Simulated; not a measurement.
System: H4SiO, charge 0, singlet.
wB97X-D3(BJ)/def2-SVP geometry, a saddle point between H2Si=O + H2 and H3SiOH:
```xyz
6

O      0.9408    -0.4580     0.4035
Si    -0.3447     0.1330    -0.2961
H     -0.3500     1.3875    -1.0950
H     -1.5574    -0.6676    -0.6127
H      0.0109     0.3023     1.3155
H     -0.8035     0.7796     1.3102
```

Hartree-Fock and CCSD(T) correlation energies in hartree. Radicals and triplets start from unrestricted determinants; spin-orbit coupling is neglected. Correlated methods leave the cores frozen. No relativity.

```
basis        X       E(HF)  E(corr, CCSD(T))
-----------  -  ----------  ----------------
cc-pV(T+d)Z  3  -366.07633          -0.43627
cc-pV(Q+d)Z  4  -366.08756          -0.46426
cc-pV(5+d)Z  5  -366.09016          withheld
```

**Question.** Fit E(corr) = E∞ + A/X³ to X = 3 and 4, predict X = 5, and compare with the run.

**Answer.** A = (-0.43627 - (-0.46426))/(1/27 - 1/64) = 1.3072; E∞ = -0.46426 - A/64 = -0.48469; at X = 5, E∞ + A/125 = -0.47423. The run gave -0.47392, 0.31 mEh above the prediction. The same form on X = 4 and 5 gives E∞ = -0.48406, 0.63 mEh above the first estimate.
